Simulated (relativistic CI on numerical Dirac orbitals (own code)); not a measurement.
# Forbidden transitions in Sg L

These numbers are calculated, not measured: Dirac-Coulomb-Breit CI, orbitals from a KLI potential per configuration, model QED (radiative potential, 1s self-energy scaled to tabulated hydrogen-like ionisation energies), unscaled Slater integrals (own radial code, finite nucleus).

CI space (outside the closed core [Ar] 3d10): 4s²4p⁶4d¹⁰4f¹¹, 4s²4p⁶4d⁹4f¹², 4s²4p⁶4d¹⁰4f¹⁰5s, 4s²4p⁶4d⁸4f¹³, 4s²4p⁶4d¹⁰4f⁹5s², 4s²4p⁵4d¹⁰4f¹², 4s²4p⁶4d¹⁰4f¹⁰5p, 4s²4p⁶4d¹⁰4f¹⁰5d, 4s²4p⁴4d¹⁰4f¹³, 4s4p⁶4d¹⁰4f¹², 4s²4p⁵4d⁹4f¹³, 4p⁶4d¹⁰4f¹³, 4s4p⁶4d⁹4f¹³, 4s4p⁵4d¹⁰4f¹³, 4s4p⁶4d¹⁰4f¹¹5s, 4p⁶4d¹⁰4f¹²5s. Levels of other configurations are missing.

| λ vac (nm) | Lower | Upper | Type | A (s⁻¹) | log gf |
| --- | --- | --- | --- | --- | --- |
| 25.329 | 4s²4p⁶4d¹⁰4f¹¹ ²G°9/2 [2] | 4s²4p⁶4d¹⁰4f¹¹ ²G°7/2 [23] | M1 | 3.64e+03 | -6.55 |
| 28.729 | 4s²4p⁶4d¹⁰4f¹¹ ²G°9/2 [2] | 4s²4p⁶4d¹⁰4f¹¹ ²H°9/2 [22] | M1 | 1.17e+04 | -5.84 |
| 29.142 | 4s²4p⁶4d¹⁰4f¹¹ ⁴I°15/2 [1] | 4s²4p⁶4d¹⁰4f¹¹ ²L°17/2 [18] | M1 | 8.06e+03 | -5.73 |
| 30.381 | 4s²4p⁶4d¹⁰4f¹¹ ²H°11/2 [3] | 4s²4p⁶4d¹⁰4f¹¹ ²H°9/2 [22] | M1 | 1.06e+04 | -5.83 |
| 30.578 | 4s²4p⁶4d¹⁰4f¹¹ ⁴I°15/2 [1] | 4s²4p⁶4d¹⁰4f¹¹ ²I°13/2 [16] | M1 | 1.12e+04 | -5.66 |
| 32.257 | 4s²4p⁶4d¹⁰4f¹¹ ²D°5/2 [5] | 4s²4p⁶4d¹⁰4f¹¹ ²G°7/2 [23] | M1 | 5.85e+03 | -6.14 |
| 34.343 | 4s²4p⁶4d¹⁰4f¹¹ ²G°9/2 [2] | 4s²4p⁶4d¹⁰4f¹¹ ²I°11/2 [17] | M1 | 3.18e+03 | -6.17 |
| 35.757 | 4s²4p⁶4d¹⁰4f¹¹ ⁴I°15/2 [1] | 4s²4p⁶4d¹⁰4f¹¹ ²K°15/2 [12] | M1 | 1.43e+05 | -4.36 |
| 35.829 | 4s²4p⁶4d¹⁰4f¹¹ ²F°7/2 [6] | 4s²4p⁶4d¹⁰4f¹¹ ²G°7/2 [23] | M1 | 4.55e+04 | -5.15 |
| 36.731 | 4s²4p⁶4d¹⁰4f¹¹ ²H°11/2 [3] | 4s²4p⁶4d¹⁰4f¹¹ ²I°11/2 [17] | M1 | 8.48e+04 | -4.69 |
| 37.818 | 4s²4p⁶4d¹⁰4f¹¹ ²H°11/2 [3] | 4s²4p⁶4d¹⁰4f¹¹ ²I°13/2 [16] | M1 | 1.25e+04 | -5.43 |
| 39.004 | 4s²4p⁶4d¹⁰4f¹¹ ²G°9/2 [2] | 4s²4p⁶4d¹⁰4f¹¹ ⁴G°9/2 [13] | M1 | 1.71e+04 | -5.41 |
| 40.362 | 4s²4p⁶4d¹⁰4f¹¹ ²P°3/2 [4] | 4s²4p⁶4d¹⁰4f¹¹ ²P°1/2 [15] | M1 | 1.33e+05 | -5.19 |
| 41.091 | 4s²4p⁶4d¹⁰4f¹¹ ⁴F°7/2 [10] | 4s²4p⁶4d¹⁰4f¹¹ ⁴F°5/2 [26] | M1 | 3.29e+05 | -4.30 |
| 41.734 | 4s²4p⁶4d¹⁰4f¹¹ ⁴S°3/2 [11] | 4s²4p⁶4d¹⁰4f¹¹ ⁴F°3/2 [27] | M1 | 2.72e+05 | -4.55 |
| 41.906 | 4s²4p⁶4d¹⁰4f¹¹ ⁴I°13/2 [7] | 4s²4p⁶4d¹⁰4f¹¹ ⁴I°11/2 [24] | M1 | 4.77e+05 | -3.82 |
| 42.114 | 4s²4p⁶4d¹⁰4f¹¹ ²H°11/2 [3] | 4s²4p⁶4d¹⁰4f¹¹ ⁴G°9/2 [13] | M1 | 1.95e+05 | -4.29 |
| 42.337 | 4s²4p⁶4d¹⁰4f¹¹ ⁴S°3/2 [11] | 4s²4p⁶4d¹⁰4f¹¹ ⁴F°5/2 [26] | M1 | 2.01e+04 | -5.49 |
| 42.591 | 4s²4p⁶4d¹⁰4f¹¹ ²P°3/2 [4] | 4s²4p⁶4d¹⁰4f¹¹ ²D°5/2 [14] | M1 | 9.11e+04 | -4.83 |
| 43.033 | 4s²4p⁶4d¹⁰4f¹¹ ²F°7/2 [6] | 4s²4p⁶4d¹⁰4f¹¹ ²H°9/2 [22] | M1 | 1.38e+04 | -5.42 |
| 43.771 | 4s²4p⁶4d¹⁰4f¹¹ ²G°9/2 [2] | 4s²4p⁶4d¹⁰4f¹¹ ⁴F°7/2 [10] | M1 | 2.28e+05 | -4.28 |
| 44.447 | 4s²4p⁶4d¹⁰4f¹¹ ²H°9/2 [8] | 4s²4p⁶4d¹⁰4f¹¹ ⁴I°9/2 [25] | M1 | 2.17e+05 | -4.19 |
| 44.549 | 4s²4p⁶4d¹⁰4f¹¹ ²G°9/2 [2] | 4s²4p⁶4d¹⁰4f¹¹ ⁴G°11/2 [9] | M1 | 3.27e+04 | -4.93 |
| 45.218 | 4s²4p⁶4d¹⁰4f¹¹ ²D°5/2 [5] | 4s²4p⁶4d¹⁰4f¹¹ ²F°5/2 [21] | M1 | 5.35e+04 | -5.01 |
| 45.282 | 4s²4p⁶4d¹⁰4f¹¹ ²D°5/2 [5] | 4s²4p⁶4d¹⁰4f¹¹ ⁴D°7/2 [20] | M1 | 7.79e+04 | -4.72 |
| 46.413 | 4s²4p⁶4d¹⁰4f¹¹ ²D°5/2 [5] | 4s²4p⁶4d¹⁰4f¹¹ ⁴D°3/2 [19] | M1 | 2.16e+05 | -4.55 |
| 46.565 | 4s²4p⁶4d¹⁰4f¹¹ ⁴I°15/2 [1] | 4s²4p⁶4d¹⁰4f¹¹ ⁴I°13/2 [7] | M1 | 3.06e+05 | -3.86 |
| 46.868 | 4s²4p⁶4d¹⁰4f¹¹ ⁴G°11/2 [9] | 4s²4p⁶4d¹⁰4f¹¹ ⁴I°9/2 [25] | M1 | 1.52e+05 | -4.30 |
| 46.981 | 4s²4p⁶4d¹⁰4f¹¹ ²G°9/2 [2] | 4s²4p⁶4d¹⁰4f¹¹ ²H°9/2 [8] | M1 | 1.45e+05 | -4.32 |
| 47.927 | 4s²4p⁶4d¹⁰4f¹¹ ²D°5/2 [14] | 4s²4p⁶4d¹⁰4f¹¹ ⁴F°5/2 [26] | M1 | 2.16e+04 | -5.35 |
| 48.253 | 4s²4p⁶4d¹⁰4f¹¹ ²P°3/2 [4] | 4s²4p⁶4d¹⁰4f¹¹ ⁴S°3/2 [11] | M1 | 1.82e+05 | -4.59 |
| 48.653 | 4s²4p⁶4d¹⁰4f¹¹ ²H°11/2 [3] | 4s²4p⁶4d¹⁰4f¹¹ ⁴G°11/2 [9] | M1 | 6.57e+04 | -4.55 |
| 50.797 | 4s²4p⁶4d¹⁰4f¹¹ ²H°9/2 [8] | 4s²4p⁶4d¹⁰4f¹¹ ⁴I°11/2 [24] | M1 | 1.69e+04 | -5.11 |
| 51.568 | 4s²4p⁶4d¹⁰4f¹¹ ²H°11/2 [3] | 4s²4p⁶4d¹⁰4f¹¹ ²H°9/2 [8] | M1 | 6.26e+04 | -4.60 |
| 52.563 | 4s²4p⁶4d¹⁰4f¹¹ ²F°7/2 [6] | 4s²4p⁶4d¹⁰4f¹¹ ²F°5/2 [21] | M1 | 1.48e+05 | -4.43 |
| 52.650 | 4s²4p⁶4d¹⁰4f¹¹ ²F°7/2 [6] | 4s²4p⁶4d¹⁰4f¹¹ ⁴D°7/2 [20] | M1 | 5.18e+04 | -4.76 |
| 53.983 | 4s²4p⁶4d¹⁰4f¹¹ ⁴G°11/2 [9] | 4s²4p⁶4d¹⁰4f¹¹ ⁴I°11/2 [24] | M1 | 3.63e+04 | -4.72 |
| 58.285 | 4s²4p⁶4d¹⁰4f¹¹ ⁴D°3/2 [19] | 4s²4p⁶4d¹⁰4f¹¹ ⁴F°5/2 [26] | M1 | 2.39e+04 | -5.14 |
| 60.115 | 4s²4p⁶4d¹⁰4f¹¹ ⁴F°7/2 [10] | 4s²4p⁶4d¹⁰4f¹¹ ²G°7/2 [23] | M1 | 5.84e+03 | -5.60 |
| 60.287 | 4s²4p⁶4d¹⁰4f¹¹ ²F°5/2 [21] | 4s²4p⁶4d¹⁰4f¹¹ ⁴F°5/2 [26] | M1 | 9.74e+03 | -5.50 |
| 65.725 | 4s²4p⁶4d¹⁰4f¹¹ ²H°11/2 [3] | 4s²4p⁶4d¹⁰4f¹¹ ⁴I°13/2 [7] | M1 | 1.05e+04 | -5.02 |
| 66.301 | 4s²4p⁶4d¹⁰4f¹¹ ²D°5/2 [5] | 4s²4p⁶4d¹⁰4f¹¹ ⁴S°3/2 [11] | M1 | 1.34e+04 | -5.45 |
| 67.810 | 4s²4p⁶4d¹⁰4f¹¹ ²F°7/2 [6] | 4s²4p⁶4d¹⁰4f¹¹ ²D°5/2 [14] | M1 | 7.28e+03 | -5.52 |
| 69.607 | 4s²4p⁶4d¹⁰4f¹¹ ²D°5/2 [5] | 4s²4p⁶4d¹⁰4f¹¹ ⁴F°7/2 [10] | M1 | 8.48e+03 | -5.31 |
| 71.080 | 4s²4p⁶4d¹⁰4f¹¹ ²F°7/2 [6] | 4s²4p⁶4d¹⁰4f¹¹ ⁴G°9/2 [13] | M1 | 2.27e+04 | -4.76 |

Terms are leading LS components. Brackets give the number of a level in order of energy, since labels repeat. The list gives strong lines, with weight on those to low levels, among the lowest 200 of 2710 levels, so that lines to higher ones, which can be the strongest, are missing. Levels whose partners in the same complex of configurations lie outside the list can be far off, and so can their lines. Rates are taken at the computed energies, electric ones in the length gauge.

At this charge energies of transitions that change n are usually good to better than 1 %, and those within a shell (Δn = 0) to a few per cent.

Problem. From the table, what is the radiative lifetime of 4s²4p⁶4d¹⁰4f¹¹ ⁴F°5/2?

Solution. The listed rates from this level add up to about 4.04e+05 s⁻¹, 98 % of its decay; with all channels τ = 2.42e-06 s.

LS names give the leading component of a level, which can be under half, so a name can repeat, a term be missing and a line seem to break the LS rules.

Cost: the run behind this needed 3 s on one thread (processor not recorded).
